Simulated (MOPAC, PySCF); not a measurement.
[Zr(formamidinato)(NH2)3], neutral singlet in the gas phase. 

Cartesian coordinates (Å):
```xyz
16

Zr    -0.0154    -0.2819     0.1899
C      2.2419     1.2748     0.1995
N      2.0086     0.2583     1.0418
N      1.2744     1.5161    -0.6690
H      3.1890     1.8675     0.2372
H      2.7268     0.0510     1.7374
H      1.4341     2.2811    -1.3277
N      0.0006    -1.6860    -1.3003
H     -0.6271    -1.7679    -2.1089
H      0.7003    -2.4386    -1.3633
N     -1.6461     0.9519    -0.0335
H     -2.5696     0.8516     0.4034
H     -1.5971     1.8684    -0.4964
N     -0.6079    -1.3734     1.8380
H     -0.8759    -2.3658     1.8310
H     -0.6430    -1.0542     2.8156
```
Charge 0, multiplicity 1.

All levels are single points at this geometry (BP86-D3(BJ)/def2-SVP); Pople sets use spherical d functions. Orbital energies aren't observables, and empty levels follow the basis.

| level | HOMO (eV) | LUMO (eV) | gap (eV) | dipole (D) | vertical IE, Delta-SCF (eV) |
|---|---|---|---|---|---|
| B3LYP-D3(BJ)/def2-TZVP in PySCF | -6.17 | -0.48 | 5.69 | 2.11 | – |
| PBE-D3(BJ)/def2-TZVP in PySCF | -5.10 | -1.14 | 3.96 | 1.81 | – |
| TPSSh-D3(BJ)/def2-TZVP in PySCF | -5.65 | -0.64 | 5.00 | 2.06 | – |
| B3LYP/6-311+G** (LANL2DZ on Zr) in PySCF | -6.26 | -0.69 | 5.57 | 2.05 | – |
| B3LYP/6-31G* (LANL2DZ on Zr) in PySCF | -5.79 | -0.17 | 5.62 | 1.87 | 7.70 |
| BP86/6-31G* (LANL2DZ on Zr) in PySCF | -4.82 | -0.91 | 3.91 | 1.59 | – |
| SVWN5/6-31G* (LANL2DZ on Zr) in PySCF | -4.85 | -0.98 | 3.86 | 1.61 | – |
| HF/6-31G* (LANL2DZ on Zr) in PySCF | -9.28 | 2.16 | 11.44 | 2.95 | – |
| PM6 in MOPAC | -7.98 | 1.20 | 9.18 | 2.98 | – |
